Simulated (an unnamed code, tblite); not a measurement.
Removing and adding an electron: C₁₄H₂₀, a nanocrystal cut from cubic diamond. Total charge 0; singlet. Geometry: PBE-D4/def2-SVP. The unnamed code, gas phase; energy differences of separate SCF runs; the oxidised species was run as a doublet alone; the reduced species was run as a doublet alone.

Cartesian coordinates in Å:
```
C 2.140 -0.716 0.532
C -1.173 1.161 -1.645
C 0.686 1.306 0.047
C 0.270 -0.849 -1.177
C 0.089 -2.070 1.038
C -1.367 -0.051 0.554
C 0.504 0.081 2.261
C -0.505 -0.081 -2.261
C 1.367 0.051 -0.554
C 1.173 -1.161 1.645
C -0.089 2.070 -1.038
C -2.140 0.716 -0.532
C -0.270 0.849 1.177
C -0.686 -1.306 -0.047
H 2.939 -0.070 0.955
H 2.644 -1.601 0.086
H -1.733 1.715 -2.429
H 1.469 1.966 0.483
H 0.752 -1.746 -1.626
H 0.553 -2.981 0.602
H -0.610 -2.414 1.832
H -2.069 -0.371 1.357
H 1.272 0.743 2.718
H -0.187 -0.221 3.078
H 0.186 0.221 -3.078
H -1.273 -0.743 -2.718
H 2.069 0.371 -1.357
H 1.733 -1.715 2.429
H 0.610 2.415 -1.832
H -0.553 2.981 -0.602
H -2.643 1.601 -0.085
H -2.940 0.070 -0.955
H -0.752 1.746 1.626
H -1.469 -1.967 -0.483
```

The xTB rows come from tblite. Single mean-field runs in def2-TZVP are fitted with def2-universal-jkfit. HOMO above LUMO, or a gap near zero within one spin, warns that the state may not be the lowest or that an electron is smeared out.

| level | −HOMO (eV) | vertical IE (eV) | −LUMO (eV) | vertical EA (eV) | HOMO–LUMO gap (eV) | IE − EA (eV) | remarks |
| --- | --- | --- | --- | --- | --- | --- | --- |
| GFN1-xTB | 11.71 | 13.93 | 3.05 | 1.04 | 8.66 | 12.89 | – |
| GFN2-xTB | 10.60 | 12.73 | -0.89 | -3.02 | 11.49 | 15.75 | – |
| PBE-D4/def2-TZVP | 6.18 | 8.49 | 0.06 | -1.42 | 6.12 | 9.91 | HOMO above zero (-1 doublet), gap within one spin near zero (+1 doublet) |

Question: Estimate the rows for PBE0-D4/def2-TZVP, CAM-B3LYP-D4/def2-TZVP.

Answer: 
| level | −HOMO (eV) | vertical IE (eV) | −LUMO (eV) | vertical EA (eV) | HOMO–LUMO gap (eV) | IE − EA (eV) | remarks |
| --- | --- | --- | --- | --- | --- | --- | --- |
| PBE0-D4/def2-TZVP | 7.40 | 8.99 | -0.73 | -1.78 | 8.13 | 10.77 | HOMO above zero (-1 doublet) |
| CAM-B3LYP-D4/def2-TZVP | 8.76 | 9.37 | -1.51 | -1.99 | 10.28 | 11.36 | HOMO above zero (-1 doublet) |

   A HOMO above zero means that the electron is unbound at that level or that self-interaction error raises the level; the energy of removing that electron tells which. Raw xTB energy differences between charge states are shifted by several eV; the methods need an empirical correction for them. Sets without diffuse functions give affinities that are too small. A negative affinity means that the extra electron isn't bound; its size then hangs on the basis.

Wall-clock times with 34 atoms in the input: PBE-D4/def2-TZVP single point in the unnamed code (3 runs), 7.5 to 15 s each on one NVIDIA H100 GPU, with 2 threads; CAM-B3LYP-D4/def2-TZVP single point in the unnamed code (3 runs), 15 to 20 s each on one NVIDIA H100 GPU, with 2 threads; PBE0-D4/def2-TZVP single point in the unnamed code (3 runs), 10 to 26 s each on one NVIDIA H100 GPU, with 2 threads. They ran on 2 threads of AMD EPYC 7R13, plus one NVIDIA H100 GPU. The hosts and some GPUs were shared with other jobs. The unnamed code was a development build.
